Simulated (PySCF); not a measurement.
Compound: Au(NCMe)(OMe), C₃H₆AuNO (singlet state).
Bonds: Au1–N2, Au1–O8, N2–C3, C3–C4, O8–C9. Hydrogens: H5, H6, H7 on C4; H10, H11, H12 on C9.

Computed by this run: PBE0-D3(BJ)/def2-SVP geometry optimisation, gas phase, def2 core potentials past Kr (PySCF); density fitting, grid level 1; the optimiser is geomeTRIC in internal coordinates, started from a GFN2-xTB structure with every atom displaced at random (about 0.03 Å).

Step 2: E = -10426.0148 eV
```
atom  x, y, z in Å  |  force x, y, z in eV/Å
Au1     0.0640   -0.4182   -0.9168    0.006   0.038   0.062
N2      0.0449   -0.5310    1.0405   -0.117   0.029   0.150
C3      0.0064   -0.5423    2.1951    0.173  -0.013  -0.159
C4      0.0399   -0.5570    3.6414   -0.109  -0.050  -0.018
H5      0.0314   -1.5962    4.0017    0.077   0.002   0.005
H6     -0.8441   -0.0496    4.0508   -0.026   0.072  -0.006
H7      0.9476   -0.0466    3.9957   -0.009  -0.038   0.025
O8      0.0922   -0.4055   -2.8567    0.010  -0.125  -0.005
C9     -0.0381    0.7592   -3.5885   -0.024   0.139  -0.078
H10    -0.9861    1.3134   -3.4092    0.029  -0.035   0.025
H11    -0.0300    0.5019   -4.6654    0.001   0.000  -0.030
H12     0.7873    1.4893   -3.4376   -0.012  -0.020   0.030
```

Step 3: E = -10426.0189 eV
```
atom  x, y, z in Å  |  force x, y, z in eV/Å
Au1     0.0652   -0.4056   -0.9175    0.023  -0.017  -0.005
N2      0.0547   -0.5169    1.0417   -0.084   0.053  -0.029
C3      0.0241   -0.5353    2.1951    0.083  -0.034   0.007
C4      0.0340   -0.5608    3.6414    0.010   0.012   0.011
H5      0.0324   -1.6012    3.9980   -0.013   0.003  -0.005
H6     -0.8502   -0.0429    4.0409    0.004  -0.009  -0.016
H7      0.9413   -0.0598    4.0112   -0.020  -0.003   0.016
O8      0.0887   -0.4120   -2.8616   -0.004  -0.058   0.036
C9     -0.0406    0.7565   -3.5924   -0.001   0.064   0.015
H10    -0.9864    1.3091   -3.4035    0.004  -0.014  -0.012
H11    -0.0332    0.5033   -4.6707    0.001   0.008  -0.007
H12     0.7854    1.4828   -3.4316   -0.003  -0.003  -0.011
```

**Question.** Estimate the geometry and energy of step 4. (The exact step hangs on the optimiser's Hessian estimate; all steps are aligned on step 3, rigid shifts and turns removed.)

**Answer.** E = -10426.0202 eV, largest force 0.085 eV/Å
```
atom  x, y, z in Å  |  force x, y, z in eV/Å
Au1     0.0677   -0.4014   -0.9184    0.019  -0.024   0.012
N2      0.0608   -0.5062    1.0409   -0.053   0.044  -0.050
C3      0.0377   -0.5297    2.1941    0.050  -0.031   0.041
C4      0.0340   -0.5622    3.6404    0.041   0.017   0.005
H5      0.0258   -1.6040    3.9923   -0.029  -0.002  -0.005
H6     -0.8520   -0.0406    4.0299   -0.013  -0.015   0.001
H7      0.9379   -0.0674    4.0261   -0.011   0.004  -0.002
O8      0.0861   -0.4166   -2.8619   -0.003   0.005  -0.001
C9     -0.0424    0.7551   -3.5911    0.003   0.000   0.010
H10    -0.9885    1.3060   -3.4018   -0.006  -0.004  -0.005
H11    -0.0352    0.5035   -4.6699    0.002   0.007  -0.002
H12     0.7836    1.4806   -3.4296    0.001  -0.002  -0.004
```

The energy changes by -0.0012 eV. The first-order estimate −F·Δx gives -0.0017 eV and the mean of the old and new forces, exact on a quadratic surface, -0.0012 eV. The step makes an angle of 71° with the force vector and moves no atom by more than 0.017 Å.

The cost below is that of the whole optimisation. On Arm Neoverse V2, one thread, shared host, this took 56 s of wall time and 0.56 GiB of memory at its peak.
